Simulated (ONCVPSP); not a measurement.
# Logarithmic derivatives: Ag, ONCV

```
Element                 : silver
Generator               : ONCVPSP 4.0.1
Type                    : optimised norm-conserving Vanderbilt (ONCV)
Functional              : PBE
Relativity              : scalar-relativistic
Frozen core             : [Kr]
Valence charge          : 11
Reference configuration : 4d10 5s1
Partial waves           : 5s: rc 2.40 bohr, ncon 4, nbas 9, qcut 2.7 1/bohr, 2 projectors, debl 3.2 Ha; p scattering state at 0.37 Ha: rc 2.20 bohr, ncon 5, nbas 9, qcut 3 1/bohr, 2 projectors, debl 1.6 Ha; 4d: rc 1.95 bohr, ncon 4, nbas 8, qcut 7.1 1/bohr, 2 projectors, debl 3.2 Ha
Local potential         : polynomial inside 1.45 bohr (lpopt 4, dvloc0 0 Ha)
Core correction         : polynomial model core, fcfact 0.35
```

The phase is arctan(r·R′/R) of the radial function R(r), unwrapped; energies in Ha, scanned from -2 to 5 Ha. A pole is an energy at which the radial function vanishes at the test radius. The pseudo phase is shifted by a multiple of π to meet the all-electron one at the reference energy, and phase errors are pseudo minus all-electron; the curves can meet again beyond the range given. Levels narrower than the energy grid can be missing from the lists of poles.

| channel | radius (bohr) | reference energy (Ha) | poles, all-electron | poles, pseudo | unbroken range about the reference energy with phases within 0.05 rad | phase error 1 Ha above the reference energy (rad) |
| --- | --- | --- | --- | --- | --- | --- |
| s | 2.44 | -0.16 | 1.23 | 1.17, 1.97 | below 1.8 | -0.006 |
| p | 2.24 | 0.37 | 2.57 | 2.48, 3.07 | -1.6 to 2.6 | -0.002 |
| d | 1.98 | -0.27 | 0.15 | 0.15 | the whole range | +0.001 |

Note: no bound ghost flagged; GHOST(+) flagged for s at 53.2 eV, p at 75.2 eV.

Phases in the p channel:

```tsv
E (Ha)	all-electron	pseudo
-1.98	1.410	1.282
-1.62	1.295	1.243
-1.26	1.220	1.187
-0.90	1.124	1.100
-0.54	0.963	0.945
-0.18	0.629	0.617
0.18	-0.091	-0.093
0.54	-0.827	-0.828
0.90	-1.172	-1.174
1.26	-1.337	-1.338
1.62	-1.431	-1.432
1.98	-1.495	-1.495
2.34	-1.544	-1.548
2.70	-1.585	-1.795
3.06	-1.625	-4.711
3.42	-1.667	-4.748
3.78	-1.717	-4.776
4.14	-1.788	-4.801
4.50	-1.909	-4.828
4.86	-2.187	-4.857
```

Run time: the ONCVPSP run behind this needed 4.6 s on one thread (processor not recorded).
